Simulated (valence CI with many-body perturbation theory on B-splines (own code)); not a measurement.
## Sg LXXIV: electric-dipole lines

Calculated by valence CI with perturbative core correlation (CI+MBPT): five valence electrons over a frozen Dirac-Fock core [Ar] 3d10, radial functions for each j: 9 s, 9 p, 8 d, 6 f, 3 g, 1 h, with the one-electron correlation potential Σ1, the two-electron term Σ2, the three-electron term Σ3, Breit, model QED; selected CI, second order for the rest (own B-spline code, finite nucleus).

No measured spectrum was set against this ion. As an estimate, large intervals hold to a few tenths of a per cent, small ones and those within an open d or f shell to about a per cent. Among the levels kept, up to 560 cm⁻¹ of a level comes from second order outside the variational space, and about a tenth of that is noise between levels of different J, which matters for small intervals.

Lines 201 to 229 of 229 in falling wavelength, among levels below 1418.3 eV, chosen from the strongest by gf and those to the six lowest levels. Wavelengths and rates use the calculated energies. Electric multipoles are in the length gauge, E1 and E2 with the static RPA response of the core. Weak lines are less certain than strong ones. Lines between different terms over intervals too small for the method are left out, as are lines whose strength nearly cancels. Where a level lies close to another of its J and parity, the split of strength between their lines is uncertain. The highest levels of a list are the least certain.

Levels are named by their leading jj configuration (3d3/2^4 stands for four electrons in 3d with j = 3/2), which in mixed levels can hold well under half, so a name can repeat and another be missing. Letters in brackets count levels of one name in rising energy.

| λ vac (nm) | Upper | Lower | A (s⁻¹) | S (a.u.) |
| --- | --- | --- | --- | --- |
| 1.258 | (4s^2 4p1/2 4d3/2^2) J=1/2 | (4s^2 4p1/2^2 4d3/2) J=3/2 | 2.46e+13 | 4.84e-02 |
| 1.258 | (4s^2 4p1/2 4p3/2 4d3/2) J=3/2 [b] | (4s^2 4p1/2^2 4p3/2) J=3/2 | 3.78e+13 | 1.49e-01 |
| 1.257 | (4s^2 4p1/2 4d3/2 4d5/2) J=3/2 [b] | (4s^2 4p1/2^2 4d5/2) J=5/2 | 2.05e+13 | 8.05e-02 |
| 1.256 | (4s^2 4p1/2 4p3/2 4d3/2) J=1/2 [b] | (4s^2 4p1/2^2 4p3/2) J=3/2 | 2.96e+13 | 5.79e-02 |
| 1.253 | (4s^2 4p1/2 4p3/2 4f5/2) J=5/2 [c] | (4s^2 4p1/2^2 4d5/2) J=5/2 | 1.72e+13 | 1.00e-01 |
| 1.250 | (4s^2 4p1/2 4p3/2 4f5/2) J=3/2 [b] | (4s^2 4p1/2^2 4d5/2) J=5/2 | 1.19e+13 | 4.59e-02 |
| 1.249 | (4s^2 4p1/2 4d3/2^2) J=3/2 | (4s^2 4p1/2^2 4d3/2) J=3/2 | 4.59e+13 | 1.76e-01 |
| 1.242 | (4s^2 4p1/2 4p3/2 4f5/2) J=7/2 [c] | (4s^2 4p1/2^2 4d5/2) J=5/2 | 1.18e+13 | 8.90e-02 |
| 1.228 | (4s 4p1/2^2 4p3/2 4d5/2) J=5/2 [a] | (4s^2 4p1/2^2 4d3/2) J=3/2 | 3.99e+04 | 2.19e-10 |
| 1.215 | (4s 4p1/2^2 4p3/2 4d5/2) J=3/2 [a] | (4s^2 4p1/2^2 4d3/2) J=3/2 | 7.70e+11 | 2.73e-03 |
| 1.195 | (4s 4p1/2^2 4p3/2 4d5/2) J=1/2 | (4s^2 4p1/2^2 4d3/2) J=3/2 | 4.84e+10 | 8.16e-05 |
| 1.191 | (4s 4p1/2^2 4p3/2 4d5/2) J=3/2 [b] | (4s^2 4p1/2^2 4d3/2) J=3/2 | 4.52e+09 | 1.51e-05 |
| 1.186 | (4s 4p1/2^2 4p3/2 4d5/2) J=5/2 [b] | (4s^2 4p1/2^2 4d3/2) J=3/2 | 5.48e+09 | 2.71e-05 |
| 1.139 | (4s^2 4p1/2 4p3/2 4d5/2) J=3/2 [a] | (4s^2 4p1/2^2 4p3/2) J=3/2 | 2.77e+10 | 8.06e-05 |
| 1.138 | (4s^2 4p1/2 4d3/2 4d5/2) J=5/2 | (4s^2 4p1/2^2 4d3/2) J=3/2 | 1.86e+09 | 8.14e-06 |
| 1.135 | (4s^2 4p1/2 4p3/2 4d5/2) J=5/2 [a] | (4s^2 4p1/2^2 4p3/2) J=3/2 | 4.14e+10 | 1.79e-04 |
| 1.133 | (4s^2 4p1/2 4d3/2 4d5/2) J=3/2 [a] | (4s^2 4p1/2^2 4d3/2) J=3/2 | 2.89e+10 | 8.31e-05 |
| 1.131 | (4s^2 4p3/2^3) J=3/2 | (4s^2 4p1/2^2 4d3/2) J=3/2 | 6.23e+09 | 1.78e-05 |
| 1.130 | (4s^2 4p1/2 4d3/2 4d5/2) J=1/2 | (4s^2 4p1/2^2 4d3/2) J=3/2 | 2.40e+07 | 3.42e-08 |
| 1.120 | (4s^2 4p1/2 4p3/2 4d5/2) J=5/2 [b] | (4s^2 4p1/2^2 4p3/2) J=3/2 | 8.84e+09 | 3.68e-05 |
| 1.114 | (4s^2 4p1/2 4p3/2 4f5/2) J=5/2 [a] | (4s^2 4p1/2^2 4d3/2) J=3/2 | 6.78e+08 | 2.78e-06 |
| 1.113 | (4s^2 4p1/2 4p3/2 4d5/2) J=3/2 [b] | (4s^2 4p1/2^2 4p3/2) J=3/2 | 7.68e+10 | 2.09e-04 |
| 1.111 | (4s^2 4p1/2 4p3/2 4f5/2) J=3/2 [a] | (4s^2 4p1/2^2 4d3/2) J=3/2 | 3.20e+09 | 8.67e-06 |
| 1.111 | (4s^2 4p1/2 4p3/2 4d5/2) J=1/2 | (4s^2 4p1/2^2 4p3/2) J=3/2 | 9.66e+10 | 1.31e-04 |
| 1.110 | (4s^2 4p1/2 4p3/2 4f5/2) J=5/2 [b] | (4s^2 4p1/2^2 4d3/2) J=3/2 | 1.04e+10 | 4.23e-05 |
| 1.099 | (4s^2 4p1/2 4d3/2 4d5/2) J=3/2 [b] | (4s^2 4p1/2^2 4d3/2) J=3/2 | 6.29e+09 | 1.65e-05 |
| 1.096 | (4s^2 4p1/2 4p3/2 4f5/2) J=5/2 [c] | (4s^2 4p1/2^2 4d3/2) J=3/2 | 3.06e+09 | 1.19e-05 |
| 1.094 | (4s^2 4p1/2 4p3/2 4f5/2) J=1/2 | (4s^2 4p1/2^2 4d3/2) J=3/2 | 1.84e+10 | 2.38e-05 |
| 1.093 | (4s^2 4p1/2 4p3/2 4f5/2) J=3/2 [b] | (4s^2 4p1/2^2 4d3/2) J=3/2 | 5.46e+09 | 1.41e-05 |

The run behind this took 3.1 min (wall time) on one thread of Intel Xeon 6975P-C (Granite Rapids). The host was shared with other jobs.
